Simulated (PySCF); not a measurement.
# Am²⁺: ionisation energy

Am²⁺ [Rn] 5f7 (8S) → Am³⁺ [Rn] 5f6 (7F), as a difference of total energies. Calculation: PySCF 2.14, in cc-pVDZ-X2C (9s8p6d4f1g, 100 functions); scalar relativity by spin-free X2C-1e. Correlated levels: valence: [Xe] 4f14 5d10 frozen. The calculations carry no spin-orbit coupling.

| method | ionisation energy (eV) |
| --- | --- |
| UHF | 21.219 |
| MP2 (valence) | 23.150 |
| SCS-MP2 (valence) | 22.387 |
| CCSD (valence) | 22.741 |
| CCSD(T) (valence) | 22.824 |

Task: How much does correlation contribute at CCSD(T) (valence)?

Result: 22.824 − (21.219) = 1.605 eV, measured against UHF.

A first-order spin-orbit estimate (lowest level to lowest level, LS coupling) adds -0.765 eV.

Errors of the correlated levels include the incompleteness of this basis and the frozen core.

For comparison: 21.7 ± 0.4 eV (semi-empirical (NIST evaluation); NIST Atomic Spectra Database, ionization energies).
